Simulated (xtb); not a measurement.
Someone meant to run GFN2-xTB run with xtb on CeF4, charge +1, doublet, at a GFN2-xTB geometry (such geometries of metal compounds can be far from the true shape) (GFN-xTB holds one 4f electron in the Ce core, which here leaves an even number of valence electrons, so they form no true doublet and the state isn't the physical one) (the multiplicity is a formal guess), atoms displaced at random by about 0.06 Å a coordinate.

Input for xtb:
```
$ xtb mol.xyz --gfn 2 --chrg 1 --uhf 1 --ohess --iterations 3 --json

# file mol.xyz
5

Ce    -0.00164472    -0.05521895     0.03349747
F      1.39592068     0.95231857    -1.23285563
F      1.16452781    -1.26525197     1.34979612
F     -1.34269412    -1.05566905    -1.26855319
F     -0.97200235     1.43984988     1.11187792
```

Output, abridged:

```
          :  Broyden damping             0.4000000          :
          :  net charge                          1          :
          :  unpaired electrons                  1          :
          ...................................................

 iter      E             dE          RMSdq      gap      omega  full diag
   1    -17.8250045 -0.178250E+02  0.125E+01    0.00       0.0  T
   2    -18.6329682 -0.807964E+00  0.110E+01    0.00       1.0  T
   3    -18.9776667 -0.344699E+00  0.103E+01    0.02       1.0  T

   *** convergence criteria cannot be satisfied within 3 iterations ***

         #    Occupation            Energy/Eh            Energy/eV
      -------------------------------------------------------------
         1        2.0000           -1.2557905             -34.1718
       ...           ...                  ...                  ...
         9        2.0000           -0.7954221             -21.6445
        10        2.0000           -0.7938460             -21.6016
        11        2.0000           -0.7767911             -21.1376
        12        1.9999           -0.7741644             -21.0661
        13        1.9995           -0.7728177             -21.0294
        14        1.8070           -0.7670744             -20.8732
ERROR STOP

Error termination. Backtrace:
        15        1.2428           -0.7654202             -20.8281 (HOMO)
        16        0.9508           -0.7648558             -20.8128 (LUMO)
        17                         -0.5763862             -15.6843
        18                         -0.5761370             -15.6775
        19                         -0.5690975             -15.4859
        20                         -0.5674723             -15.4417
       ...                                ...                  ...
        25                         -0.0264382              -0.7194
      -------------------------------------------------------------
                  HL-Gap            0.0005644 Eh            0.0154 eV
             Fermi-level           -0.7649494 Eh          -20.8153 eV

########################################################################
[ERROR] Program stopped due to fatal error
-3- Single point calculation terminated
-2- xtb_calculator_singlepoint: Electronic structure method terminated
-1- scf: Self consistent charge iterator did not converge
########################################################################

abnormal termination of xtb
```

### Question
Why isn't this the intended calculation, and what should change?

### Answer
--iterations 3 is too few SCF cycles. The run doesn't converge: `-1- scf: Self consistent charge iterator did not converge`. Mend: leave the default.
```diff
-$ xtb mol.xyz --gfn 2 --chrg 1 --uhf 1 --ohess --iterations 3 --json
+$ xtb mol.xyz --gfn 2 --chrg 1 --uhf 1 --ohess --json
```
The mended run converges and, after the geometry optimisation that --ohess includes, ends at -19.55218 Eh.
